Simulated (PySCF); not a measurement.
**A survey of 29Si NMR shifts**

[PySCF 2.14: geometry: GFN2-xTB; σ from GIAO-PBE0/pcSseg-1; one conformer; no relativistic terms; averaged over atoms made equivalent by symmetry, fast rotation or ring inversion; no solvent model]

Shieldings were converted by a linear fit to measured shifts: 29Si: δ = 279.94 − 0.822σ (rms 8.9 ppm, 72 shifts, 25.8 ppm with the 6 outliers that the fit left out vs TMS, solution or neat liquid). A few per cent of atoms miss by over 2 rms, more outside the fitted compound classes.

Problem. Give the 29Si shifts of `[SiH3]O[SiH2]OCCCl`, `C/N=C/C(F)(F)[SiH2][SiH2][SiH3]`, `C=CC[C@@H](C)N[SiH2]S`, `O=C[SiH2]O/C([SiH3])=C\[SiH3]`, `CO[SiH2]c1cccc(Cl)c1`, `O=C1C=C(Cl)C(=O)[SiH2]1`, `F[SiH2][Si]([SiH3])([SiH3])Cl`.

Solution. 
```json
{"compound": "[SiH3:1][O:2][SiH2:3][O:4][CH2:5][CH2:6][Cl:7]", "environment": "Si1: silicon bonded to O, 3 H", "δ (ppm)": "-41.6"}
{"compound": "[SiH3:1][O:2][SiH2:3][O:4][CH2:5][CH2:6][Cl:7]", "environment": "Si3: silicon bonded to 2 O, 2 H", "δ (ppm)": "-41.7"}
{"compound": "[CH3:1]/[N:2]=[CH:3]/[C:4]([F:5])([F:6])[SiH2:7][SiH2:8][SiH3:9]", "environment": "Si7: silicon bonded to C, Si, 2 H", "δ (ppm)": "-55.8"}
{"compound": "[CH3:1]/[N:2]=[CH:3]/[C:4]([F:5])([F:6])[SiH2:7][SiH2:8][SiH3:9]", "environment": "Si9: silicon bonded to Si, 3 H", "δ (ppm)": "-91.5"}
{"compound": "[CH3:1]/[N:2]=[CH:3]/[C:4]([F:5])([F:6])[SiH2:7][SiH2:8][SiH3:9]", "environment": "Si8: silicon bonded to 2 Si, 2 H", "δ (ppm)": "-113.4"}
{"compound": "C=CC[C@@H](C)N[SiH2]S", "environment": "silicon bonded to N, S, 2 H", "δ (ppm)": "-33.8"}
{"compound": "[O:1]=[CH:2][SiH2:3][O:4]/[C:5]([SiH3:6])=[CH:7]\\[SiH3:8]", "environment": "Si3: silicon bonded to C, O, 2 H", "δ (ppm)": "-56.4"}
{"compound": "[O:1]=[CH:2][SiH2:3][O:4]/[C:5]([SiH3:6])=[CH:7]\\[SiH3:8]", "environment": "Si6: silicon bonded to C, 3 H", "δ (ppm)": "-72.8"}
{"compound": "[O:1]=[CH:2][SiH2:3][O:4]/[C:5]([SiH3:6])=[CH:7]\\[SiH3:8]", "environment": "Si8: silicon bonded to C, 3 H", "δ (ppm)": "-81.6"}
{"compound": "CO[SiH2]c1cccc(Cl)c1", "environment": "silicon bonded to C, O, 2 H", "δ (ppm)": "-31.8"}
{"compound": "O=C1C=C(Cl)C(=O)[SiH2]1", "environment": "silicon bonded to 2 C, 2 H, in a 5-membered ring", "δ (ppm)": "-85.5"}
{"compound": "[F:1][SiH2:2][Si:3]([SiH3:4])([SiH3:5])[Cl:6]", "environment": "Si2: silicon bonded to F, Si, 2 H", "δ (ppm)": "-2.5"}
{"compound": "[F:1][SiH2:2][Si:3]([SiH3:4])([SiH3:5])[Cl:6]", "environment": "Si3: silicon bonded to Cl, 3 Si", "δ (ppm)": "-26.2"}
{"compound": "[F:1][SiH2:2][Si:3]([SiH3:4])([SiH3:5])[Cl:6]", "environment": "Si4/5: silicon bonded to Si, 3 H (×2)", "δ (ppm)": "-91.6"}
```

Time and hardware: 7 timed runs behind this (PBE0/pcSseg-1 NMR shielding; inputs of 11 to 21 atoms) took 25 s to 1.9 min of wall time each (median 74 s), on one thread of Arm Neoverse N1 or Arm Neoverse V1. The hosts were shared, so the times are rough.
